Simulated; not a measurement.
Results of a calculation; reference values are marked as such.
Hs I, 108 electrons, occupied as [Rn] 5f14 6d6 7s1 7p1 (not the ground configuration). Code: a radial shooting solver on a logarithmic mesh with Libxc functionals. Model: Dirac Kohn-Sham, PBE, spin-unpolarised, spherical densities, finite nucleus; open shells are shared between the two j in proportion to 2j + 1; Fermi nuclear charge, rms radius 5.97 fm (estimated from 0.836 A^(1/3) + 0.57 fm).

Normalised radial functions P(r) = r R(r) (large component), r in bohr:

```
   r/bohr * 6d5/2, o 7p1/2 (the largest magnitude, 0.762, reaches the edge; | marks zero, & curves that meet)
0.0004656                             &
0.0005508                             &
0.0006515                             &
0.0007646                             &
0.0009044                             &
  0.00107                             &
 0.001266                             &
 0.001497                             &
 0.001771                             &
 0.002078                             *o
 0.002458                             *o
 0.002908                             *o
  0.00344                             *o
  0.00407                             *o
 0.004814                             *o
 0.005649                             *o
 0.006683                             *o
 0.007905                             * o
 0.009352                             * o
  0.01106                             * o
  0.01309                             * o
  0.01536                             |*o
  0.01817                             |*o
  0.02149                             |*o
  0.02542                             | &
  0.03007                             |o*
  0.03529                             o  *
  0.04174                             o   *
  0.04938                           o |    *
  0.05841                           o |     *
   0.0691                          o  |     *
  0.08174                          o  |     *
  0.09592                           o |    *
   0.1135                             o *
   0.1342                            *| o
   0.1588                        *    |   o
   0.1878                      *      |   o
   0.2222                     *       |  o
   0.2607                      *      |o
   0.3084                          o* |
   0.3649                        o    |   *
   0.4316                       o     |         *
   0.5106                          o  |           *
   0.5992                             | o        *
   0.7088                             |    *o
   0.8384                         *   |        o
   0.9918                *            |        o
    1.173        *                    |    o
    1.388   *                        o|
    1.629  *                  o       |
    1.927   *           o             |
    2.279       *  o                  |
    2.696        o  *                 |
    3.189         o     *             |
    3.773           o        *        |
    4.427              o        *     |
    5.237                  o      *   |
    6.195                     o     * |
    7.329                        o   *|
    8.669                           o *
    10.26                            o*
    12.03                             &
    14.24                             &
    16.84                             &
```

6d5/2: eigenvalue -6.250 eV, 3 radial nodes at r = 0.127, 0.326, 0.783 bohr, <r> = 2.12 bohr, 90 % of the charge inside 3.29 bohr. 7p1/2: eigenvalue -3.609 eV, 5 radial nodes at r = 0.0386, 0.117, 0.268, 0.570, 1.34 bohr, <r> = 3.57 bohr, 90 % of the charge inside 5.43 bohr.

Time and hardware: the calculation behind this took 0.26 s of wall time on one thread (processor not recorded).
